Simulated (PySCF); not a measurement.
## SMILES C[C@@H]1C[C@@H]1S(C)(=O)=O, C$_{5}$H$_{10}$O$_{2}$S

Molfile (atoms numbered from 1):
```
C5H10O2S
     RDKit          3D

 18 18  0  0  0  0  0  0  0  0999 V2000
   -1.3186   -1.2243    0.3641 C   0  0  0  0  0  0  0  0  0  0  0  0
   -1.1721    0.2141    0.7896 C   0  0  2  0  0  0  0  0  0  0  0  0
   -1.4380    1.3132   -0.1886 C   0  0  0  0  0  0  0  0  0  0  0  0
   -0.0423    1.0672    0.2944 C   0  0  2  0  0  0  0  0  0  0  0  0
    1.1300    0.4423   -0.9177 S   0  0  0  0  0  6  0  0  0  0  0  0
    2.1309   -0.7727   -0.0103 C   0  0  0  0  0  0  0  0  0  0  0  0
    0.4354   -0.2363   -1.9794 O   0  0  0  0  0  0  0  0  0  0  0  0
    1.9956    1.5318   -1.2778 O   0  0  0  0  0  0  0  0  0  0  0  0
   -0.7635   -1.8839    1.0298 H   0  0  0  0  0  0  0  0  0  0  0  0
   -0.9633   -1.3544   -0.6539 H   0  0  0  0  0  0  0  0  0  0  0  0
   -2.3679   -1.5122    0.4065 H   0  0  0  0  0  0  0  0  0  0  0  0
   -1.4704    0.3953    1.8179 H   0  0  0  0  0  0  0  0  0  0  0  0
   -1.6313    1.0230   -1.2106 H   0  0  0  0  0  0  0  0  0  0  0  0
   -1.9495    2.2097    0.1273 H   0  0  0  0  0  0  0  0  0  0  0  0
    0.4455    1.7764    0.9442 H   0  0  0  0  0  0  0  0  0  0  0  0
    2.9086   -1.1157   -0.6809 H   0  0  0  0  0  0  0  0  0  0  0  0
    2.5652   -0.2720    0.8446 H   0  0  0  0  0  0  0  0  0  0  0  0
    1.4971   -1.5954    0.2894 H   0  0  0  0  0  0  0  0  0  0  0  0
  1  2  1  0
  2  3  1  0
  3  4  1  0
  4  5  1  0
  5  6  1  0
  5  7  2  0
  5  8  2  0
  4  2  1  0
  1  9  1  0
  1 10  1  0
  1 11  1  0
  2 12  1  1
  3 13  1  0
  3 14  1  0
  4 15  1  1
  6 16  1  0
  6 17  1  0
  6 18  1  0
M  END
```

Level of theory: TDDFT LC-wPBE/def2-SVPD circular dichroism and optical rotation, one conformer, gas phase in PySCF 2.14.0. Geometry: GFN2-xTB.

The molecule is flexible and this is one conformer; a measurement averages over conformers.

**Question.** Assign R or S to each stereocentre.

**Answer.** C2 R, C4 S.

**Question.** Which excitations and rotatory strengths does the calculation give?

**Answer.** Rotatory strengths R in 10⁻⁴⁰ esu² cm², velocity form and length form (origin at the centre of mass); f in length form.
| state | E (eV) | λ (nm) | f | R (velocity) | R (length) | main |
| --- | --- | --- | --- | --- | --- | --- |
| 1 | 8.37 | 148 | 0.003 | +23.7 | +22.7 | HOMO→LUMO 0.29, HOMO→LUMO+5 0.17 |
| 2 | 8.68 | 143 | 0.009 | +0.9 | +2.3 | HOMO→LUMO 0.26, HOMO−1→LUMO 0.10 |
| 3 | 8.86 | 140 | 0.018 | +35.3 | +33.6 | HOMO−1→LUMO 0.26, HOMO−1→LUMO+5 0.10 |
| 4 | 8.97 | 138 | 0.070 | -60.7 | -57.5 | HOMO→LUMO+1 0.22, HOMO→LUMO 0.17 |
| 5 | 9.15 | 135 | 0.008 | -0.6 | -1.7 | HOMO→LUMO+8 0.12 |
| 6 | 9.21 | 135 | 0.003 | -4.3 | -4.5 | HOMO−3→LUMO 0.27, HOMO−4→LUMO 0.13 |
| 7 | 9.25 | 134 | 0.007 | +22.4 | +23.4 | HOMO−3→LUMO 0.09 |
| 8 | 9.31 | 133 | 0.216 | -29.6 | -30.8 | HOMO→LUMO+1 0.16, HOMO→LUMO+2 0.11 |
| 9 | 9.35 | 133 | 0.009 | +11.5 | +9.5 | HOMO−1→LUMO+1 0.28, HOMO−1→LUMO+5 0.19 |
| 10 | 9.53 | 130 | 0.009 | +18.3 | +20.3 | HOMO−1→LUMO+2 0.23 |
| 11 | 9.57 | 130 | 0.009 | +4.2 | +3.0 | HOMO→LUMO+5 0.12, HOMO→LUMO+1 0.11 |
| 12 | 9.58 | 129 | 0.015 | -3.9 | -5.2 | HOMO→LUMO+3 0.12 |

Among the states computed, the strongest CD band (largest |R|) is state 4. The largest dissymmetry factor in size, g = 4R/(D+G), with D and G the electric and magnetic dipole strengths, is +0.074 for state 1 (velocity form, f = 0.004), among bands with |R| over 0.5. The mirror image has the same energies and oscillator strengths and all R with the opposite sign.

Timing: the PySCF run behind this (18 atoms in its input) needed 3.6 min on one thread of Arm Neoverse N1, with a peak memory of 1 GiB. The host was shared with other jobs.
